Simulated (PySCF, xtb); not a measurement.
B(Cl)(OH)2(NH3) (BClH5NO2), SMILES N.OB(Cl)O (of its parts, which are bonded in the computed structure), neutral, multiplicity 1. Other conformers were not sampled.

Harmonic wavenumbers (cm⁻¹) from GFN2-xTB (xtb) at its own minimum, in rising order: 63, 140, 191, 217, 269, 308, 341, 361, 491, 511, 584, 614, 871, 916, 1122, 1151, 1166, 1486, 1502, 3423, 3461, 3463, 3641, 3646.

**Question.** What does B3LYP-D3(BJ)/def2-SVP in PySCF 2.14.0 give at its own minimum? (An estimate is asked for; the answer gives what the named calculation found.)

**Answer.** 120, 212, 259, 287, 327, 356, 371, 457, 543, 638, 823, 845, 958, 1075, 1144, 1284, 1308, 1591, 1605, 3447, 3570, 3586, 3880, 3881. Paired by order, the mean absolute difference is 109 cm⁻¹ and the zero-point energies are 42.8 and 46.6 kcal/mol.
